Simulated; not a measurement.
Stepwise reaction of `C[Se][Hf]([Cl])([Cl])[Se]C` with hydrogen chloride, as a gas-phase model of exchange steps in deposition or etching. ΔE in kJ/mol.

Calculated with an electronic-structure code (gas phase, PBE0-D4/def2-TZVP geometries, no zero-point term in ΔE). CCSD(T)/CBS is the MP2 limit (def2-TZVPP, def2-QZVPP) plus CCSD(T) − MP2 in def2-TZVPP, frozen cores. This one scheme is used for every species. DFT in def2-TZVPP. B3LYP here is the variant with VWN-RPA as its local correlation; programs differ in this. def2 core potentials past Kr. For Hf, Se outer-core shells are correlated without core-valence functions, which leaves a few kJ/mol of doubt a bond. Scalar relativity is left out up to krypton. One conformer a species, not always the lowest.

| step | reaction | PBE-D4 | B3LYP-D4 | ωB97M-V | CCSD(T)/CBS |
| --- | --- | --- | --- | --- | --- |
| 1 | `C[Se][Hf]([Cl])([Cl])[Se]C` + HCl → `C[Se][Hf]([Cl])([Cl])[Cl]` + `C[SeH]` | -59.1 | -63.0 | -68.6 | -59.0 |

(1) Give the row of step 2, `C[Se][Hf]([Cl])([Cl])[Cl]` + HCl → `[Cl][Hf]([Cl])([Cl])[Cl]` + `C[SeH]`. (Estimate.)

(2) By hand: ΔE of the 2 steps together at CCSD(T)/CBS.

Answers

(1) The program gave:
| step | reaction | PBE-D4 | B3LYP-D4 | ωB97M-V | CCSD(T)/CBS |
| --- | --- | --- | --- | --- | --- |
| 2 | `C[Se][Hf]([Cl])([Cl])[Cl]` + HCl → `[Cl][Hf]([Cl])([Cl])[Cl]` + `C[SeH]` | -58.2 | -64.7 | -65.3 | -56.4 |

(2) (-59.0) + (-56.4) = -115.4 kJ/mol, or -57.7 kJ/mol a step.

In ΔE the steps differ by no more than 2.6 kJ/mol. All are downhill at CCSD(T)/CBS. PBE-D4 differs from CCSD(T)/CBS by -1.8 to -0.1 kJ/mol a step. Only this route is followed, and other bonds may react first. Isolated molecules leave out the surface, adducts and barriers. Largest T1 diagnostic: 0.014.

Wall times of runs on species here (2 to 13 atoms): CCSD(T)/def2-QZVPP single point, 0.95 s on 2 threads; PBE0-D4/def2-TZVP vibrational analysis (4 runs), 1.5 s to 2.3 min each on 2 to 4 threads, plus one NVIDIA H100 GPU for one of the runs. They ran on AMD EPYC 7R13 or Arm Neoverse V1 (where recorded). Some hosts and some GPUs were shared, and the program was a development build.
